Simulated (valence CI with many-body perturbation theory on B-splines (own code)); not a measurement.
Level structure of Cf XXXIV

Computed by valence CI with perturbative core correlation (CI+MBPT): five valence electrons over a frozen Dirac-Fock core [Kr] 4d10 4f14, radial functions for each j: 9 s, 9 p, 8 d, 6 f, 3 g, 1 h, with the one-electron correlation potential Σ1, the two-electron term Σ2, the three-electron term Σ3, Breit, model QED; selected CI, second order for the rest (own B-spline code, finite nucleus).

No measured spectrum was set against this ion. As an estimate, large intervals hold to a few tenths of a per cent, small ones and those within an open d or f shell to about a per cent. The list stops below the first excitations out of the core.

Levels 1 to 10 of 10, with energies above the lowest level, (5s^2 5p1/2^2 5p3/2) J=3/2. "Leading %" is the weight of the configuration and term that name the level; weights of strongly mixed levels are sums over their largest components and can fall short. In the jj column 3d3/2^4 stands for four electrons in 3d with j = 3/2. Lifetimes count E1, E2, E3, M1 and M2 decay at the calculated energies, and are blank where another channel may lead or the interval is too uncertain; long ones can be off by a factor of two.

| No. | Configuration | Term | J | E (eV) | Leading % | Leading jj | Lifetime |
| --- | --- | --- | --- | --- | --- | --- | --- |
| 1 | 5s2 5p3 | 2P° | 3/2 | 0.00 | 48 | 5s^2 5p1/2^2 5p3/2 (99 %) |  |
| 2 | 5s2 5p3 | 4S° | 3/2 | 102.14 | 55 | 5s^2 5p1/2 5p3/2^2 (99 %) | 97.6 ns |
| 3 | 5s2 5p3 | 2D° | 5/2 | 105.81 | 99 | 5s^2 5p1/2 5p3/2^2 (99 %) | 289 ns |
| 4 | 5s2 5p3 | 2P° | 1/2 | 110.57 | 99 | 5s^2 5p1/2 5p3/2^2 (99 %) | 138 ns |
| 5 | 5s2 5p2 5d | 2D | 3/2 | 123.25 | 41 | 5s^2 5p1/2^2 5d3/2 (99 %) | 36.8 ps |
| 6 | 5s2 5p2 5d | 2D | 5/2 | 146.62 | 33 | 5s^2 5p1/2^2 5d5/2 (97 %) | 3.22 ps |
| 7 | 5s 5p4 | 4P | 5/2 | 182.26 | 68 | 5s 5p1/2^2 5p3/2^2 (95 %) | 4.29 ps |
| 8 | 5s 5p4 | 2S | 1/2 | 192.34 | 61 | 5s 5p1/2^2 5p3/2^2 (95 %) | 2.33 ps |
| 9 | 5s 5p4 | 2P | 3/2 | 193.29 | 45 | 5s 5p1/2^2 5p3/2^2 (93 %) | 1.15 ps |
| 10 | 5s2 5p3 | 2P° | 3/2 | 213.44 | 51 | 5s^2 5p3/2^3 (99 %) | 35.0 ns |

The ionisation energy to 5s2 5p2 3P_0 of the next ion comes out as 1115.7 eV (NIST: 1120 ± 60 eV (theoretical)). All 10 levels together are meant to be complete up to 220.94 eV.

Run time: the calculation behind this needed 3.5 min of wall time on one thread of Intel Xeon Platinum 8375C (Ice Lake). The host was shared with other jobs.
